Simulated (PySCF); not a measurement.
Isomers C7H7OP:

A. SMILES CC(=O)c1cccpc1
B. `Cc1cc(C=O)ccp1`
C. `Cc1ccpc(C=O)c1`
D. `C1=CP(C#C)(=O)C=CC1`
E. `Cc1cccpc1C=O`

Spectrum 1. ¹H NMR (500 MHz, computed): δ 10.25 (m, 1H), 9.41 (m, 1H), 8.16 (m, 1H), 8.07 (m, 1H), 2.73 (s, 3H). ¹³C{¹H} NMR (computed): δ 197.3 (CH), 175.8 (C), 168.8 (CH), 145.2 (CH), 144.9 (C), 143.6 (CH), 26.2 (CH3).

Spectrum 2. ¹H NMR (500 MHz, computed): δ 7.12 (m, 2H), 6.62 (m, 2H), 3.14 (m, 1H), 2.73 (m, 1H), 2.08 (m, 1H). ¹³C{¹H} NMR (computed): δ 152.2 (CH), 138.1 (CH), 92.2 (CH), 84.9 (C), 33.5 (CH2).

Spectrum 3. ¹H NMR (500 MHz, computed): δ 10.67 (m, 1H), 9.36 (m, 1H), 8.15 (m, 1H), 7.75 (m, 1H), 3.13 (s, 3H). ¹³C{¹H} NMR (computed): δ 199.9 (CH), 170.9 (C), 162.7 (CH), 157.3 (C), 140.5 (CH), 138.7 (CH), 30.2 (CH3).

Spectrum 4. ¹H NMR (500 MHz, computed): δ 10.27 (s, 1H), 9.34 (m, 1H), 8.94 (m, 1H), 8.12 (m, 1H), 3.05 (m, 3H). ¹³C{¹H} NMR (computed): δ 196.9 (CH), 181.5 (C), 166.1 (CH), 140.6 (CH), 139.8 (C), 137.8 (CH), 27.3 (CH3).

Spectrum 5. ¹H NMR (500 MHz, computed): δ 9.75 (m, 1H), 9.42 (m, 1H), 8.86 (m, 1H), 8.43 (m, 1H), 2.78 (s, 3H). ¹³C{¹H} NMR (computed): δ 201.4 (C), 170.9 (CH), 165.0 (CH), 142.3 (C), 139.8 (CH), 136.0 (CH), 28.6 (CH3).

A single conformation, equivalent nuclei averaged, in vacuum, no relativistic terms. σ from GIAO-PBE0/pcSseg-1; GFN2-xTB geometry; PySCF.

Scale: TMS for ¹H (σref 31.72), ¹³C (σref 186.93) (reference shieldings calculated alike). Splittings of carbon signals by F and P are missing where no couplings were computed. Where no couplings were computed, multiplicities follow the n + 1 count of equivalent neighbours, and m marks all less simple cases (inequivalent or close neighbours, rings, F or P nearby). Shifts are as computed. Against solution values, carbons near 30 ppm lie about +3 ppm off and those near 130 ppm about +5 ppm. Of 1211 compounds with measured shifts, 218 miss one by over three times the rms of a fit or turn the order of signals round; such compounds aren't used in these exercises.

Problem. Which spectrum belongs to which compound?

Solution. 1–C, 2–D, 3–E, 4–B, 5–A.

- Spectrum 1 (C): 7 ¹³C signals; δC 197.3 is an aldehyde carbonyl carbon; δC 26.2 is a methyl carbon on an aromatic ring.
- Spectrum 2 (D): 5 ¹³C signals; δC 152.2 is an alkene CH; δC 138.1 is an alkene CH.
- Spectrum 3 (E): 7 ¹³C signals; δC 199.9 is an aldehyde carbonyl carbon; δC 138.7 is an aromatic CH.
- Spectrum 4 (B): 7 ¹³C signals; δC 196.9 is an aldehyde carbonyl carbon; δC 137.8 is an aromatic CH.
- Spectrum 5 (A): 7 ¹³C signals; δC 201.4 is a ketone carbonyl carbon; δC 139.8 is an aromatic CH.

Time and hardware: 5 timed runs behind this (PBE0/pcSseg-1 NMR shielding; inputs of 16 atoms) needed 25 to 90 s of wall time each (median 42 s), on one thread of Arm Neoverse V1 or Intel Xeon 6975P-C (where recorded). Some hosts were shared, so the times are rough.
